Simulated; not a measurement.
The numbers below are computed, except where a source is named.
Species: Cm. Configuration: [Rn] 5f7 6d1 7s2.

Level of theory: Dirac Kohn-Sham, BLYP, spin-unpolarised, spherical densities, point nucleus; open shells fill j = l - 1/2 first (a radial shooting solver on a logarithmic mesh with Libxc functionals).

Energy parts (eV):
| part | energy |
|---|---|
| total | -853565.06 |
| kinetic | 1075079.44 |
| electron-nucleus | -2230468.10 |
| Hartree | 315973.06 |
| exchange-correlation | -14149.46 |

Orbitals (lengths in bohr, moments of r in powers of bohr; <r^-3> diverges for s and p1/2):
orbital  occ.  eigenvalue (eV)  <r^-3>
1s1/2       2        -128651.9       -
2s1/2       2        -24423.23       -
2p1/2       2        -23572.91       -
2p3/2       4        -18827.16   41300
3s1/2       2        -6250.121       -
3p1/2       2        -5865.409       -
3p3/2       4        -4759.555   10440
3d3/2       4        -4164.378    1866
3d5/2       6        -3945.880    1399
4s1/2       2        -1633.417       -
4p1/2       2        -1458.296       -
4p3/2       4        -1163.771    2819
4d3/2       4        -889.3497   477.4
4d5/2       6        -836.0685   347.8
4f5/2       6        -474.7014   88.18
4f7/2       8        -460.3170   82.05
5s1/2       2        -371.3684       -
5p1/2       2        -301.2773       -
5p3/2       4        -227.8710   699.4
5d3/2       4        -125.9402   99.96
5d5/2       6        -115.0008   71.60
6s1/2       2         -55.0828       -
6p1/2       2         -34.4324       -
6p3/2       4         -22.6267   105.3
5f5/2       6          -6.6380   8.936
5f7/2       1          -5.2609   8.024
7s1/2       2          -4.3287       -
6d3/2       1          -2.0945   5.394
6d5/2       0          -1.5478   3.361

The highest occupied level is 6d3/2 at -2.094 eV. Summed over all electrons, <r^2> = 97.78 bohr^2, which gives a Langevin (diamagnetic) susceptibility term of -77.4 x 10^-6 cm^3/mol. For comparison, the ionisation energy in NIST's Atomic Spectra Database is 5.992 eV (measured). In exact Kohn-Sham theory the highest level is minus the ionisation energy, but local and semilocal functionals leave it too shallow, through self-interaction and a potential that decays too fast; potentials with the right tail come closer. The density falls to 0.001 e/bohr^3 at r = 5.21 bohr.

Beside tabulated values, note that spin-unpolarised runs miss the spin-polarisation part of the exchange energy of open shells.

Cost: the run behind this took 0.28 s of wall time on one thread (processor not recorded).
